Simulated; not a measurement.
Se V, 30 electrons, occupied as [Ne] 3s2 3p5 3d10 4s2 4f1 (not the ground configuration).

All-electron calculation, scalar-relativistic Kohn-Sham, HCTH/407, spin-polarised, spherical densities, finite nucleus; open shells are filled with parallel spins first; Fermi nuclear charge, rms radius 4.14 fm. Program: a radial shooting solver on a logarithmic mesh with Libxc functionals.

Energy parts (eV):
part                       energy
total                  -65863.235
kinetic                 67204.728
electron-nucleus      -156680.806
Hartree                 25976.805
exchange-correlation    -2363.961

Orbitals (lengths in bohr, moments of r in powers of bohr; <r^-3> diverges for s and p1/2):
1s up: occ. 1; eigenvalue (eV) -12582.91
1s down: occ. 1; eigenvalue (eV) -12582.04
2s up: occ. 1; eigenvalue (eV) -1687.830
2s down: occ. 1; eigenvalue (eV) -1687.210
2p up: occ. 3; eigenvalue (eV) -1496.238; <r^-3> 1230
2p down: occ. 3; eigenvalue (eV) -1495.259; <r^-3> 1230
3s up: occ. 1; eigenvalue (eV) -288.8449
3s down: occ. 1; eigenvalue (eV) -286.7956
3p up: occ. 3; eigenvalue (eV) -228.1723; <r^-3> 180.1
3p down: occ. 2; eigenvalue (eV) -226.1469; <r^-3> 179.5
3d up: occ. 5; eigenvalue (eV) -127.3385; <r^-3> 21.53
3d down: occ. 5; eigenvalue (eV) -125.5924; <r^-3> 21.47
4s up: occ. 1; eigenvalue (eV) -70.7356
4s down: occ. 1; eigenvalue (eV) -70.1841
4f up: occ. 1; eigenvalue (eV) -19.7803; <r^-3> 0.08391

The highest occupied level is 4f up at -19.780 eV. The spin density at the nucleus is -0.490 e/bohr^3 (1s -1.857, 2s 0.383, 3s 0.964, 4s 0.020). Summed over all electrons, <r^2> = 24.14 bohr^2, which gives a Langevin (diamagnetic) susceptibility term of -19.1 x 10^-6 cm^3/mol. Spin moment in Bohr magnetons: 2. The electron density at the nucleus is 4.023e+04 e/bohr^3 (large components only). The density falls to 0.001 e/bohr^3 at r = 4.11 bohr.

Empty levels of this run are not shown, since the potential may be unsettled where no density lies.

Cost: the run behind this took 0.5 s of wall time on one thread (processor not recorded).
